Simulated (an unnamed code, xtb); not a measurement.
One start, two levels: SiCl2(CH3)2, start shape: tetrahedral.

```xyz
11

Si     0.0920     0.6658    -0.1043
Cl     0.7550     2.0711     1.3749
Cl    -0.2357     1.6854    -1.9631
C     -1.5154    -0.1337     0.4652
H     -2.1165    -0.4012    -0.4038
H     -1.2912    -1.0312     1.0415
H     -2.0701     0.5682     1.0879
C      1.4052    -0.6636    -0.3403
H      1.3683    -1.0335    -1.3650
H      2.3903    -0.2411    -0.1423
H      1.2180    -1.4865     0.3494
```
Charge 0, spin multiplicity 1.

With GFN2-xTB in xtb 6.7.1 the first stationary point (minimum) lies 5.23 kcal/mol below the start; the intended bonds are there, in a shape that is tetrahedral; point group C2v.

Q: What does PBE0/def2-TZVP, restricted as run in the unnamed code give from the same start?

A: The same connectivity: the first stationary point (minimum) lies 5.64 kcal/mol below the start; the intended bonds are there, in a shape that is tetrahedral; point group C2v.
Distances (Å): Si1–Cl2 2.059, Si1–Cl3 2.059, Si1–C4 1.852, Si1–C8 1.852, C4–H5 1.093, C4–H6 1.093, C4–H7 1.091, C8–H9 1.093, C8–H10 1.091, C8–H11 1.093; angles (°): Cl2–Si1–Cl3 107.6, Cl2–Si1–C4 108.6, Cl2–Si1–C8 108.6, Cl3–Si1–C4 108.6, Cl3–Si1–C8 108.6, C4–Si1–C8 114.5, Si1–C4–H5 110.3, Si1–C4–H6 110.3, Si1–C4–H7 110.6, H5–C4–H6 108.7, H5–C4–H7 108.5, H6–C4–H7 108.5, Si1–C8–H9 110.3, Si1–C8–H10 110.6 (the first ones only).  Bonds are judged by distance (1.2 times the sum of covalent radii, 1.32 for bridging hydrogen, 1.5 where pieces are held stiffly; atoms across a flat four-ring of two O, N, S or halogen bridges, and doubly bridged s-block atoms, are not joined).
